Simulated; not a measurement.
Cost and result up the ladder for Mn(S2COMe)3 (C₆H₉MnO₃S₆) (25 atoms). Charge 0, multiplicity 5. Geometry: r2SCAN-D4/def2-SVP.

```tsv
atom	x (Å)	y (Å)	z (Å)
Mn1	0.084	-0.034	-0.535
S2	-0.642	-2.116	-1.436
C3	-0.024	-2.832	0.001
O4	-0.164	-4.148	0.062
C5	0.320	-4.847	1.211
S6	0.699	-1.909	1.217
H7	0.092	-5.903	1.028
H8	1.405	-4.695	1.323
H9	-0.187	-4.488	2.120
S10	-1.270	1.460	-2.154
C11	-2.351	1.388	-0.861
O12	-3.507	2.021	-0.987
C13	-4.464	1.973	0.072
S14	-1.967	0.512	0.575
H15	-5.319	2.564	-0.277
H16	-4.770	0.934	0.269
H17	-4.045	2.410	0.992
S18	2.151	-0.043	-1.728
C19	2.521	1.277	-0.716
O20	3.682	1.874	-0.894
C21	4.022	3.003	-0.079
S22	1.381	1.759	0.457
H23	5.016	3.317	-0.418
H24	3.290	3.811	-0.224
H25	4.047	2.714	0.982
```

The program on 2 threads of AMD EPYC 7R13 on a shared host and a share (18 GiB) of an NVIDIA H100 80GB HBM3. Times are rough, and most runs start from the orbitals of an earlier one. No level here is sound enough to serve as a yardstick. Binding counts from free atoms at the same level (Mn sextet, S triplet, C triplet, O triplet, H doublet; other spins of the atoms weren't run), without zero-point energy or a counterpoise term.

The 6-31G sets use Cartesian d functions. B3LYP takes the VWN-RPA correlation. Single mean-field runs in def2-TZVP are fitted with def2-universal-jkfit.

Run but left out: HF/6-31G, MP2/def2-SVP (⟨S²⟩ 6.59 to 6.72, where a pure state has 6.00).

```
                            level  functions  wall time  binding energy per atom (eV)                        remarks
                 PBE0-D4/def2-SVP        310      4.5 s                          4.11  spin-contaminated (⟨S²⟩ 6.20)
                   B3LYP-D4/6-31G        206      4.6 s                          3.72  spin-contaminated (⟨S²⟩ 6.16)
                  PBE-D4/def2-SVP        310      4.6 s                          4.30                              –
              revPBE-D4/def2-TZVP        600      4.8 s                          4.13                              –
             r2SCANh-D4/def2-TZVP        600        7 s                          4.04  spin-contaminated (⟨S²⟩ 6.18)
           CAM-B3LYP-D4/def2-TZVP        600      7.5 s                          4.00  spin-contaminated (⟨S²⟩ 6.16)
r2SCAN-D4/def2-TZVP (with forces)        600      7.5 s                          4.10  spin-contaminated (⟨S²⟩ 6.14)
  PBE0-D4/def2-TZVP (with forces)        600        8 s                          4.08  spin-contaminated (⟨S²⟩ 6.19)
```
